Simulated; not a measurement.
`C[SiH2][O][ZnH]` + CH₃SH → `C[S][ZnH]` + `C[SiH2]O` at 600 K and 1 bar (ligand exchange at a Zn–O bond).

Gas-phase electronic energies from the program, PBE0-D4/def2-TZVP geometries. CCSD(T)/CBS is the MP2 limit (def2-TZVPP, def2-QZVPP) plus CCSD(T) − MP2 in def2-TZVPP, frozen cores. This one scheme is used for every species. Scalar relativity is left out up to krypton. One conformer a species, not always the lowest.

```csv
species,CCSD(T)/CBS energy (Eh),H − E (kJ/mol),S (J/(mol·K))
`C[SiH2][O][ZnH]`,-2184.36423,229.9,452.0
CH₃SH,-438.22835,152.3,296.8
`C[S][ZnH]`,-2216.62619,161.9,375.7
`C[SiH2]O`,-405.96945,226.1,370.1
```

H − E and S are ideal-gas, rigid-rotor, harmonic terms from PBE0-D4/def2-TZVP, for one conformer and one mirror image of each species. 1 Eh = 2625.50 kJ/mol, R = 8.31446 J/(mol·K).

By hand: ΔE, ΔH, ΔS and ΔG.

ΔE = (-2216.62619) + (-405.96945) − (-2184.36423) − (-438.22835) = -0.00306 Eh = -8.0 kJ/mol. Δ(H − E) = 161.9 + 226.1 − 229.9 − 152.3 = 5.8, so ΔH = -2.2 kJ/mol. ΔS = 375.7 + 370.1 − 452.0 − 296.8 = -3.0 J/(mol·K). ΔG = -2.2 − 600 × (-3.0)/1000 = -0.4 kJ/mol.

By hand: the equilibrium constant, and the temperature at which ΔG would vanish if ΔH and ΔS stayed fixed.

log₁₀ K = −ΔG/(RT ln 10) = 0.0. ΔG = 0 at ΔH/ΔS = 733 K, though so small a ΔH makes that figure unsure.

TΔS isn't small against ΔH here. The sign of ΔG lies within the doubt. A doubt of 5 kJ/mol in ΔE shifts log₁₀ K by 0.4 here. Other conformers and mirror images would add mixing entropy, several J/(mol·K) or more a flexible species. Modes under 60 cm⁻¹, often nearly free rotors, make the harmonic entropy too high. These are equilibria of isolated gas molecules and say nothing of rates. Largest T1 diagnostic: 0.015 (customary marks: 0.02 for closed shells, 0.045 for open ones).

Wall-clock times of runs on species here (6 to 10 atoms): PBE0-D4/def2-TZVPP single point (4 runs), 0.35 to 4.6 s each on 2 to 4 threads; PBE0-D4/def2-TZVP vibrational analysis (4 runs), 7.5 s to 2.3 min each on 2 to 4 threads, plus one NVIDIA H100 GPU for one of the runs. They ran on various AMD EPYC, Arm Neoverse and Intel Xeon processors (where recorded). Some hosts and some GPUs were shared, and the program was a development build.
